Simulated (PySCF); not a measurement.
An unknown shows these calculated signals:

1H NMR (300 MHz, computed): δ 7.55 (tt, J = 9.9, 6.2 Hz, 1H), 7.02 (ddd, J = 9.9, 9.3, 2.6 Hz, 2H), 6.96 (tt, J = 10.4, 2.6 Hz, 1H).

13C{1H} NMR (computed): δ 174.3 (C, m), 137.7 (CH, t, J = 8.3 Hz), 116.2 (CH, m), 109.1 (CH, t, J = 23.6 Hz).

[PySCF: geometry: PBE0-D3(BJ)/def2-TZVP; couplings computed with B3LYP/pcJ-2 (spin–dipole term only in couplings to heteroatoms); shielding tensors at B97-2/pcSseg-2 (GIAO); fast rotation and ring inversion assumed for equivalent nuclei; one computed conformer; non-relativistic; no solvent]

References, each an isolated molecule treated in the same way: 1H, 13C vs TMS.

Which of these does the molecule contain: a three-membered ring, an amide, a benzene ring, an aldehyde?

Answers


- A three-membered ring: no.
- An amide: no.
- A benzene ring: yes.
- An aldehyde: no.

The data belong to `Fc1cccc(F)c1`, C$_{6}$H$_{4}$F$_{2}$; they needn't prove each group on their own.

Carbon signals by region: 1 in the far downfield region (above 160 ppm), 3 in the sp2 and nitrile region (100–160 ppm). Above 160 ppm: 174.3, aromatic carbon bearing fluorine.

C–F couplings over four or more bonds (about 3 Hz to the para carbon of a fluoroarene) are left out. Common functionals overestimate the size of one-bond C–F couplings by tens of Hz; these are unscaled. Multiplet labels drop couplings under 1 Hz and merge nearly equal ones. Couplings among chemically equivalent protons are left out too, so labels in AA′BB′ or AA′XX′ sets are apparent multiplicities. Shifts are as computed. Against solution values, carbons near 30 ppm lie about +3 ppm off and those near 130 ppm about +7 ppm. Of 1211 compounds with measured shifts, 218 miss one by over three times the rms of a fit or turn the order of signals round; such compounds aren't used in these exercises.

Wall times with 12 atoms in the input: B97-2/pcSseg-2 NMR shielding, 47 s; B3LYP/pcJ-2 indirect spin-spin coupling, 2 min. They ran on 2 threads of Intel Xeon Platinum 8259CL. This isn't a like-for-like benchmark. The hosts were shared with other jobs.
